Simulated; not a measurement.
Values are calculated unless marked as measured or tabulated.
Ac+, 88 electrons, occupied as [Rn] 5f2 (not the ground configuration). Level of theory: scalar-relativistic Kohn-Sham, PBEsol, spin-polarised, spherical densities, finite nucleus; open shells are filled with parallel spins first (spin-orbit coupling, left out, can overturn this in heavy ions); Fermi nuclear charge, rms radius 5.6697 fm (a radial shooting solver on a logarithmic mesh with Libxc functionals).

Normalised radial functions P(r) = r R(r), r in bohr:

r           6p up  6p down    5f up
0.00125    0.0024   0.0024   0.0000
0.00202    0.0053   0.0053   0.0000
0.003239   0.0112   0.0112   0.0000
0.005234   0.0233   0.0233   0.0000
0.008459   0.0465   0.0465   0.0000
0.01356    0.0841   0.0842   0.0002
0.02192    0.1297   0.1298   0.0010
0.03513    0.1399   0.1399   0.0046
0.05678    0.0356   0.0356   0.0198
0.09103   -0.1593  -0.1594   0.0677
0.1471    -0.1309  -0.1310   0.1710
0.2377     0.2318   0.2319   0.2641
0.3811     0.0959   0.0958   0.1512
0.616     -0.4223  -0.4224  -0.2240
0.9875     0.0670   0.0685  -0.5489
1.596      0.7970   0.7981  -0.5906
2.559      0.5867   0.5858  -0.4603
4.135      0.1370   0.1369  -0.3063
6.682      0.0081   0.0080  -0.1761
10.71      0.0001   0.0001  -0.0643

6p up: eigenvalue -23.170 eV, 4 radial nodes at r = 0.0622, 0.177, 0.412, 0.954 bohr, <r> = 2.03 bohr, 90 % of the charge inside 2.94 bohr. 6p down: eigenvalue -22.432 eV, 4 radial nodes at r = 0.0622, 0.177, 0.412, 0.953 bohr, <r> = 2.02 bohr, 90 % of the charge inside 2.94 bohr. 5f up: eigenvalue -2.769 eV, 1 radial node at r = 0.475 bohr, <r> = 2.90 bohr, 90 % of the charge inside 5.71 bohr.

Cost: the run behind this took 0.43 s (wall time) on one thread (processor not recorded).
